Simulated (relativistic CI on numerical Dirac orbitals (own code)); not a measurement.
Mt⁴⁸⁺: sensitivity of the levels to the model

Base calculation: Dirac-Coulomb-Breit CI, KLI orbitals optimised for each configuration, a model potential for QED, unscaled Slater integrals.

CI space (outside the closed core [Kr]): 4d10 4f14 5s, 4d10 4f14 5p, 4d10 4f14 5d, 4d10 4f13 5s2, 4d10 4f14 5f, 4d10 4f12 5s 5p2, 4d10 4f14 5g, 4d10 4f13 5s 5p, 4d10 4f13 5p2, 4d10 4f12 5s2 5p, 4d10 4f12 5s 5d2, 4d10 4f13 5p 5d, 4d9 4f14 5s2, 4d10 4f14 6s, 4d10 4f13 5s 5d, 4d10 4f12 5s2 5d. Levels of other configurations are missing.

Variants: (1) QED terms removed. Shifts of the energy above 4d10 4f14 5s 2S_1/2, in eV, for the lowest level and the first level of each name with at least 55 % of one term (blank where a level changes its place among those of its configuration and J or its character, or is not in the variant):

```tsv
Level	Base	Δ(1)
4d10 4f14 5s 2S_1/2	0.000	0.000
4d10 4f14 5p 2P°_1/2	107.131	+1.642
4d10 4f14 5p 2P°_3/2	339.374	+1.682
4d10 4f13 5s2 2F°_7/2	364.140	-2.371
4d10 4f13 5s2 2F°_5/2	396.325	-2.475
4d10 4f13 5s 5p 4G_5/2	491.729	-0.816
4d10 4f14 5d 2D_5/2	540.851	+2.113
4d10 4f13 5s 5p 4G_11/2	693.213	-0.670
4d10 4f13 5s 5p 2D_3/2	695.273	
4d10 4f13 5s 5p 4F_9/2	697.183	-0.671
4d10 4f13 5s 5p 4D_1/2	723.778	-0.775
4d10 4f13 5s 5p 4D_3/2	726.074	
4d10 4f14 5f 2F°_5/2	736.376	+2.214
4d10 4f13 5s 5p 2F_5/2	743.249	-0.772
4d10 4f14 5f 2F°_7/2	747.632	+2.176
4d10 4f13 5p2 2H°_11/2	808.385	+0.970
4d10 4f13 5p2 2P°_3/2	808.482	+0.968
4d10 4f13 5p2 2D°_5/2	809.850	+0.974
4d10 4f13 5p2 2G°_9/2	812.370	+0.975
4d10 4f12 5s2 5p 4G°_11/2	835.830	-3.096
4d10 4f13 5p2 4F°_3/2	837.259	+0.894
4d10 4f13 5p2 2P°_1/2	840.144	+0.866
```

At this charge energies of transitions that change n are usually good to better than 1 %, and those within a shell (Δn = 0) to a few per cent.

Ionisation energy from the two ground configurations alone: base 2298.62 eV; QED terms removed 2300.77 eV.

LS names give the leading component of a level, which can be under half, so a name can repeat, a term be missing and a line seem to break the LS rules.

Cost: of two timed runs behind this, the shorter took 1.1 s of wall time and the longer 1.2 s, on one thread (processor not recorded).
